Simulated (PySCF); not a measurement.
C6H13, SMILES CC[CH]CCC, doublet (GFN2-xTB optimised geometry):

```
19

C     -1.494    -2.106    -1.366
C      0.042    -2.034    -1.257
C      0.542    -0.642    -1.255
C      0.862     0.096    -0.015
C      0.293     1.524     0.000
C     -1.230     1.524     0.000
H     -1.955    -1.609    -0.516
H     -1.830    -1.617    -2.277
H     -1.823    -3.143    -1.385
H      0.345    -2.541    -0.337
H      0.462    -2.582    -2.107
H      0.617    -0.119    -2.194
H      0.491    -0.456     0.853
H      1.955     0.180     0.101
H      0.658     2.061    -0.878
H      0.659     2.045     0.887
H     -1.604     1.011    -0.882
H     -1.611     1.013     0.882
H     -1.614     2.541     0.000
```

Calculation: unrestricted CAM-B3LYP/def2-SVP (PySCF).

### Question
What are the frontier orbital energies (α orbitals alone; a β orbital can be the lowest empty one) and the dipole moment?

### Answer
HOMO-2 -10.59 eV, HOMO-1 -10.43 eV, HOMO -6.48 eV, LUMO 2.81 eV, LUMO+1 3.29 eV; dipole moment 0.07 D.

On the same geometry PySCF with unrestricted PBE/def2-SVP gives HOMO-2 -7.72 eV, HOMO-1 -7.57 eV, HOMO -3.81 eV, LUMO 1.11 eV, LUMO+1 1.55 eV; dipole moment 0.08 D.

Meta-Löwdin charges at CAM-B3LYP/def2-SVP: C1 -0.28, C2 -0.16, C3 -0.11, C4 -0.17, C5 -0.15, C6 -0.28, H7 0.09, H8 0.09, H9 0.09, H10 0.09, H11 0.09, H12 0.08, H13 0.08, H14 0.09, H15 0.08, H16 0.08, H17 0.09, H18 0.09, H19 0.09.
